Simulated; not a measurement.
All-electron atom: In25+ in [Ne] 3s1.5 3p6 3d6 4f0.5 (fractional occupations, a model configuration).

Calculated with a radial shooting solver on a logarithmic mesh with Libxc functionals: scalar-relativistic Kohn-Sham, exchange-only LDA, spin-polarised, spherical densities, finite nucleus; open shells are filled with parallel spins first (spin-orbit coupling, left out, can overturn this in heavy ions); Fermi nuclear charge, rms radius 4.6156 fm.

Energy parts (hartree):
total: -5494.39039
kinetic: 5741.41785
electron-nucleus: -12404.02651
Hartree: 1286.49494
exchange: -118.27667

Orbitals (lengths in bohr, moments of r in powers of bohr; r(90%) holds 90 % of the orbital's charge):
1s up: occ. 1; eigenvalue (hartree) -1055.210; r(90%) 0.0534
1s down: occ. 1; eigenvalue (hartree) -1055.159; r(90%) 0.0534
2s up: occ. 1; eigenvalue (hartree) -188.4385; r(90%) 0.198
2s down: occ. 1; eigenvalue (hartree) -187.9878; r(90%) 0.198
2p up: occ. 3; eigenvalue (hartree) -173.0527; r(90%) 0.182
2p down: occ. 3; eigenvalue (hartree) -172.6966; r(90%) 0.181
3s up: occ. 1; eigenvalue (hartree) -60.65228; r(90%) 0.485
3s down: occ. 0.5; eigenvalue (hartree) -60.06745; r(90%) 0.486
3p up: occ. 3; eigenvalue (hartree) -55.64414; r(90%) 0.486
3p down: occ. 3; eigenvalue (hartree) -55.05303; r(90%) 0.487
3d up: occ. 5; eigenvalue (hartree) -48.40099; r(90%) 0.457
3d down: occ. 1; eigenvalue (hartree) -47.73764; r(90%) 0.459
4f up: occ. 0.5; eigenvalue (hartree) -21.51655; r(90%) 0.932
4f down: occ. 0; eigenvalue (hartree) -21.16777; r(90%) 0.939

The highest occupied level is 4f up at -585.50 eV. Spin moment in Bohr magnetons: 5. Summed over all electrons, <r^2> = 1.897 bohr^2, which gives a Langevin (diamagnetic) susceptibility term of -1.5 x 10^-6 cm^3/mol. The density falls to 0.001 e/bohr^3 at r = 1.34 bohr. The spin density at the nucleus is 946.1 e/bohr^3 (1s 1.3, 2s -25.6, 3s 970.4). The electron density at the nucleus is 1.777e+05 e/bohr^3 (large components only).

Run on one thread of a shared host, so times are rough (Arm Neoverse N1): 0.17 s of CPU time, 0.17 s wall, 14 iterations on 2189 mesh points.
